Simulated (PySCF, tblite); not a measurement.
Isomers of C4H12FPSi2, one GFN2-xTB conformer each. Single-point energies are computed at PBE0/pcSseg-1 (PySCF, gas phase, no added dispersion term), electronic only.

| SMILES | GFN2-xTB relative energy (kcal/mol) |
| --- | --- |
| C=CC[Si@@H](P)C[SiH2]F | 0.0 |
| FC[C@@H]1C[C@H]1[SiH2][SiH2]P | 36.2 |
| FCC/C(=C\[SiH3])[SiH2]P | 34.1 |
| C=C[SiH2][Si@@](C)(P)CF | 58.5 |

Conformers: `[CH2:1]=[CH:2][CH2:3][Si@@H:4]([PH2:5])[CH2:6][SiH2:7][F:8]` with C1–C2–C3–Si4 -103°, C2–C3–Si4–P5 59°, C3–Si4–P5–H -47° and 45°, C3–Si4–C6–Si7 67°, Si4–C6–Si7–F8 -55°; `[F:1][CH2:2][C@@H:3]1[CH2:4][C@H:5]1[SiH2:6][SiH2:7][PH2:8]` with F1–C2–C3–C4 156°, C4–C5–Si6–Si7 150°, C5–Si6–Si7–P8 34°, Si6–Si7–P8–H -165° and -72°; `[F:1][CH2:2][CH2:3]/[C:4](=[CH:5]\[SiH3:6])[SiH2:7][PH2:8]` with F1–C2–C3–C4 -61°, C2–C3–C4–C5 106°, C3–C4–Si7–P8 -23°, C4–Si7–P8–H -77° and -170°; `[CH2:1]=[CH:2][SiH2:3][Si@@:4]([CH3:5])([PH2:6])[CH2:7][F:8]` with C1–C2–Si3–Si4 107°, C2–Si3–Si4–C5 -66°, Si3–Si4–P6–H 39° and -53°, Si3–Si4–C7–F8 44°.

Problem. What does PBE0/pcSseg-1 give for the same structures?

Solution. 
```
                       SMILES  PBE0/pcSseg-1 E (Eh)  PBE0/pcSseg-1 (kcal/mol)  GFN2-xTB (kcal/mol)  point group
       C=CC[Si@@H](P)C[SiH2]F           -1179.15404                       0.0                  0.0           C1
      C=C[SiH2][Si@@](C)(P)CF           -1179.08206                      45.2                 58.5           C1
FC[C@@H]1C[C@H]1[SiH2][SiH2]P           -1179.07017                      52.6                 36.2           C1
      FCC/C(=C\[SiH3])[SiH2]P           -1179.06146                      58.1                 34.1           C1
```

Both levels put the same isomer lowest; measured from each level's own lowest isomer, the values differ by up to 24.0 kcal/mol (FCC/C(=C\[SiH3])[SiH2]P: 34.1 against 58.1). As drawn, the lowest has an Si–F bond, which the highest lacks.

Problem. Which frontier levels, dipoles and rotational constants go with these structures?

Solution. 
| SMILES | HOMO (eV, PBE0/pcSseg-1) | LUMO (eV) | dipole (D) | A, B, C (MHz) |
| --- | --- | --- | --- | --- |
| C=CC[Si@@H](P)C[SiH2]F | -7.16 | -0.03 | 0.76 | 1541, 649.6, 480.7 |
| C=C[SiH2][Si@@](C)(P)CF | -7.28 | -0.56 | 1.63 | 1204, 756.6, 586.8 |
| FC[C@@H]1C[C@H]1[SiH2][SiH2]P | -7.32 | -0.25 | 2.26 | 1305, 802.3, 562.9 |
| FCC/C(=C\[SiH3])[SiH2]P | -7.56 | -1.00 | 1.69 | 1662, 632.2, 523.1 |

Problem. What happens when harmonic zero-point energies from GFN2-xTB frequencies are added?

Solution. 
| SMILES | ZPE (kcal/mol) | electronic (kcal/mol) | with ZPE (kcal/mol) |
| --- | --- | --- | --- |
| C=CC[Si@@H](P)C[SiH2]F | 88.6 | 0.0 | 0.0 |
| C=C[SiH2][Si@@](C)(P)CF | 88.7 | 45.2 | 45.2 |
| FC[C@@H]1C[C@H]1[SiH2][SiH2]P | 88.5 | 52.6 | 52.5 |
| FCC/C(=C\[SiH3])[SiH2]P | 86.2 | 58.1 | 55.7 |

The zero-point energies span 2.5 kcal/mol. The order is unchanged.

Wall times with 20 atoms in the input: PBE0/pcSseg-1 NMR shielding in PySCF (4 runs), 57 s to 2.5 min each. They ran on one thread of various Arm Neoverse and Intel Xeon processors. The times give a sense of scale. The hosts were shared, so the times are rough.
